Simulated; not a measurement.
Sg3+, 103 electrons, occupied as [Rn] 5f13.5 6d3 7p0.5 (fractional occupations, a model configuration).

Method: scalar-relativistic Kohn-Sham, r2SCAN, spin-polarised, spherical densities, finite nucleus; open shells are filled with parallel spins first (spin-orbit coupling, left out, can overturn this in heavy ions); meta-GGA in the generalised Kohn-Sham scheme; Fermi nuclear charge, rms radius 5.97 fm (estimated from 0.836 A^(1/3) + 0.57 fm); computed with a radial shooting solver on a logarithmic mesh with Libxc functionals.

Energy parts (eV):
part                       energy
total                 -1100888.70
kinetic                1394825.68
electron-nucleus      -2874908.79
Hartree                 395873.35
exchange-correlation    -16678.93

Orbitals (lengths in bohr, moments of r in powers of bohr):
orbital  occ.  eigenvalue (eV)       <r^4>      <r^2>
1s up       1        -165904.2   8.802e-08  0.0001702
1s down     1        -165904.2   8.802e-08  0.0001702
2s up       1        -32954.64  0.00001112   0.002492
2s down     1        -32954.50  0.00001112   0.002492
2p up       3        -25690.09  0.00001217   0.002455
2p down     3        -25689.97  0.00001217   0.002455
3s up       1        -8731.000   0.0003922    0.01607
3s down     1        -8730.846   0.0003922    0.01607
3p up       3        -6770.201   0.0005381    0.01853
3p down     3        -6770.027   0.0005381    0.01853
3d up       5        -5432.270   0.0004281    0.01570
3d down     5        -5432.076   0.0004281    0.01570
4s up       1        -2442.784    0.007421    0.07219
4s down     1        -2442.640    0.007422    0.07220
4p up       3        -1805.170     0.01133    0.08851
4p down     3        -1805.082     0.01133    0.08851
4d up       5        -1292.901     0.01386    0.09557
4d down     5        -1292.775     0.01385    0.09557
4f up       7        -796.3520     0.01326    0.08823
4f down     7        -796.1526     0.01325    0.08821
5s up       1        -619.2346      0.1151     0.2879
5s down     1        -618.6173      0.1151     0.2878
5p up       3        -412.3375      0.2010     0.3772
5p down     3        -411.6631      0.2010     0.3772
5d up       5        -230.8278      0.3642     0.4953
5d down     5        -230.1454      0.3633     0.4950
5f up       7         -63.6822       1.346     0.8603
5f down   6.5         -62.7257       1.278     0.8448
6s up       1        -124.9747       2.413      1.303
6s down     1        -123.7545       2.340      1.286
6p up       3         -73.5726       6.054      2.037
6p down     3         -71.3275       5.720      1.984
6d up       3         -32.5638       26.85      4.136
6d down     0         -29.0447       26.68      4.080
7p up     0.5         -21.3397       187.1      11.55

The highest occupied level is 7p up at -21.340 eV. The configuration is held as typed, so some empty levels lie below it. The electron density at the nucleus is 2.34e+07 e/bohr^3 (large components only). The density falls to 0.001 e/bohr^3 at r = 3.96 bohr.

Time and hardware: the calculation behind this took 0.45 s on one thread (processor not recorded).
